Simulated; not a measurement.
Reactions of C₃H₉BSi, SMILES `C=C[SiH2]BC`.

Program: an electronic-structure code. Geometries: PBE0-D4/def2-TZVP. ΔE: electronic, gas phase. CCSD(T)/CBS is the MP2 limit (def2-TZVPP, def2-QZVPP) plus CCSD(T) − MP2 in def2-TZVPP, frozen cores. This one scheme is used for every species. DFT in def2-TZVPP. For Ge outer-core shells are correlated without core-valence functions, which leaves a few kJ/mol of doubt a bond. Scalar relativity is left out up to krypton. One conformer a species, not always the lowest.

| reaction | r2SCAN-D4 (kcal/mol) | PBE0-D4 (kcal/mol) | PBE-D4 (kcal/mol) |
| --- | --- | --- | --- |
| `C=C[SiH2]BC` + `[SH][GeH3]` → `C=C[SiH2][S][GeH3]` + `BC` | -20.7 | -20.4 | -19.1 |
| `C=C[SiH2]BC` + CH₃SH → `CB[SiH2]SC` + ethylene | -15.3 | -15.2 | -15.1 |
| `C=C[SiH2]BC` + `CC[SiH](O)O` → `CB[SiH2]CC` + `C=C[SiH](O)O` | 0.4 | 0.3 | 0.4 |
| `C=C[SiH2]BC` + `N[Si](O)([SiH3])Cl` → `C=C[SiH2]BN` + `C[Si](O)([SiH3])Cl` | -20.1 | -20.8 | -21.6 |
| `C=C[SiH2]BC` → `BC(=C)C[SiH3]` | 0.7 | 0.7 | 1.3 |
| `C=C[SiH2]BC` + `CB[SiH2]S` → `CB[SiH2]BC` + `C=C[SiH2]S` | -3.6 | -3.0 | -3.6 |
| `C=C[SiH2]BC` + `[SiH3]N[SiH3]` → `C=C[SiH2]N[SiH3]` + `CB[SiH3]` | -2.4 | -2.4 | -2.4 |
| `C=C[SiH2]BC` → `BC(=C)[SiH2]C` | -8.2 | -7.8 | -6.8 |
| `C=C[SiH2]BC` → `BC[SiH]1CC1` | -4.5 | -4.8 | -4.6 |
| `C=C[SiH2]BC` → `C=CB(C)[SiH3]` | -6.8 | -6.9 | -7.2 |

Give the CCSD(T)/CBS values in the same order. (Estimate.)

The program gave: -22.0, -15.1, 0.1, -20.1, -0.6, -2.8, -2.4, -9.5, -0.7, -6.2 kcal/mol.

Largest T1 diagnostic: 0.013, for `CB[SiH2]BC`.

Wall times of runs on species here (6 to 16 atoms): PBE-D4/def2-TZVPP single point (23 runs), 0.4 to 4.6 s each on 2 to 4 threads, plus one NVIDIA H100 GPU for one of the runs; PBE0-D4/def2-TZVP vibrational analysis (19 runs), 7.5 s to 5.9 min each on 2 to 4 threads, plus one NVIDIA H100 GPU for one of the runs. They ran on various AMD EPYC, Arm Neoverse and Intel Xeon processors (where recorded). Some hosts and some GPUs were shared, so the times are rough. The program was a development build.
